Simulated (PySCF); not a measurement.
Compound: C4H9FGe.
Numbering: `[CH2:1]=[C:2]([CH3:3])[Ge@@H:4]([CH3:5])[F:6]` (hydrogens: H7, H8 on C1; H9, H10, H11 on C3; H12 on Ge4; H13, H14, H15 on C5)

Geometry (PBE0-D3(BJ)/def2-SVP, Å), atoms numbered from 1 in this order:
```
atom  x, y, z in Å
C1    -1.551    1.338   -0.439
C2    -0.934    0.203   -0.090
C3    -1.432   -1.162   -0.457
Ge4    0.708    0.345    0.937
C5     2.267   -0.295   -0.022
F6     0.937    2.066    1.192
H7    -2.476    1.325   -1.030
H8    -1.157    2.316   -0.145
H9    -2.359   -1.110   -1.049
H10   -1.639   -1.770    0.441
H11   -0.685   -1.720   -1.047
H12    0.591   -0.275    2.345
H13    3.180   -0.120    0.564
H14    2.176   -1.374   -0.215
H15    2.353    0.230   -0.985
```

Computed with TDDFT B3LYP/def2-SVPD, vertical, gas phase, core orbitals frozen in the response (PySCF). The B3LYP/def2-SVPD calculation is non-relativistic and has no spin–orbit coupling, an omission that weighs most on germanium.

Ground-to-excited transition dipoles (e·a0, same axes as the geometry; the sign carries no meaning), for the states with f of 0.002 or more among the lowest 7:

| state | E (hartree) | μx | μy | μz |
| --- | --- | --- | --- | --- |
| S1 | 0.2401 | -0.137 | 0.071 | 0.097 |
| S2 | 0.2426 | 0.020 | -0.137 | 0.161 |
| S3 | 0.2492 | -0.667 | 0.557 | -0.151 |
| S4 | 0.2562 | 0.626 | -0.822 | 0.447 |
| S5 | 0.2692 | 0.134 | 0.175 | -0.155 |
| S6 | 0.2714 | 0.141 | -0.328 | 0.103 |
| S7 | 0.2813 | -0.178 | -0.215 | -0.068 |

Q: Work out the oscillator strengths.

A: f = (2/3) ΔE |μ|² with ΔE in hartree (27.2114 eV).

```json
{"state": "S1", "|μ|² (au)": "0.033", "|μ| (D)": "0.46", "f": "0.005"}
{"state": "S2", "|μ|² (au)": "0.045", "|μ| (D)": "0.54", "f": "0.007"}
{"state": "S3", "|μ|² (au)": "0.779", "|μ| (D)": "2.24", "f": "0.129"}
{"state": "S4", "|μ|² (au)": "1.268", "|μ| (D)": "2.86", "f": "0.217"}
{"state": "S5", "|μ|² (au)": "0.073", "|μ| (D)": "0.69", "f": "0.013"}
{"state": "S6", "|μ|² (au)": "0.138", "|μ| (D)": "0.94", "f": "0.025"}
{"state": "S7", "|μ|² (au)": "0.083", "|μ| (D)": "0.73", "f": "0.016"}
```

Q: Which bond between heavy atoms lies closest to the direction of the S4 transition dipole?

A: C1–C2, at 12° from it; next C2–Ge4 at 51°.

Q: What angle do the transition dipoles of S6 and S7 make?

A: |cos θ| = |μa·μb| / (|μa| |μb|) = 0.36, so θ ≈ 69° (taken between 0 and 90°, since the signs are arbitrary).

Q: What peak molar absorption coefficient would the strongest computed level give as a lone Gaussian band 0.5 eV wide at half height?

A: ε(max) = 2.175×10⁸ f / FWHM, with the width in cm⁻¹. S4: 2.175×10⁸ × 0.2166 / 4033 ≈ 12000 L mol⁻¹ cm⁻¹.

The vertical ionisation energy (ΔSCF) is 9.58 eV, 1.93 eV above S7.

One conformer stands for the species.

Cost: the TDDFT B3LYP/def2-SVPD run behind this (15 atoms in its input) took 2 min of wall time on one thread of Arm Neoverse V2, with a peak memory of 1 GiB. The host was shared, so the time is rough.
